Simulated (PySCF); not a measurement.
## Spinor energies of Hs⁹⁹⁺ (hassium, charge +99)

Start: [He] 2s2 2p5; 2p1/2 filled at m_j = -1/2, +1/2; 2p3/2 filled at m_j = -1/2, +1/2, +3/2. Calculated with PySCF 2.14 in an uncontracted even-tempered set (16 s from 110 bohr⁻², ratio 2.4; 14 p from 150 bohr⁻², ratio 2.4; 5 d from 490 bohr⁻², ratio 2.6; 4 f from 730 bohr⁻², ratio 2.6): generalised Hartree-Fock with the X2C-1e Hamiltonian and a Gaussian nucleus; one run each with spin-orbit coupling (SO) switched off, then screened by Boettger's factors.

| spinor shell | electrons | ε, spin-free (eV) | ε, screened SO (eV) | weight of nominal j (screened SO) | rms radius, screened SO (bohr) |
| --- | --- | --- | --- | --- | --- |
| 1s1/2 | 2 | -186782.7 | -186551.0 | 1.000 | 0.0116 |
| 2s1/2 | 2 | -46489.7 | -46424.2 | 1.000 | 0.0468 |
| 2p1/2 | 2 | -38635.7 | -45630.6 | 1.000 | 0.0383 |
| 2p3/2 | 3 | -38635.7 | -36517.8 | 1.000 | 0.0495 |

```
   quantity     spin-free   screened SO
E (hartree)  -25198.57715  -25487.08750
        M_J           3/2           3/2
       ⟨J²⟩         3.750         3.750
       ⟨L²⟩         2.000         2.166
       ⟨S²⟩         0.750         0.917
```

Each row is a mean over spinors that exchange with the open shell spreads, by up to 109.13 eV (2s1/2).

Breit and QED terms are absent; they matter most for the inner s and p1/2 levels.

Densities and radii are taken from the X2C orbitals without a picture-change correction, which distorts them close to the nucleus.

Without spin-orbit coupling the j labels of p, d and f shells carry no meaning; the spin-free column gives the mean over the occupied spinors of each nl shell.
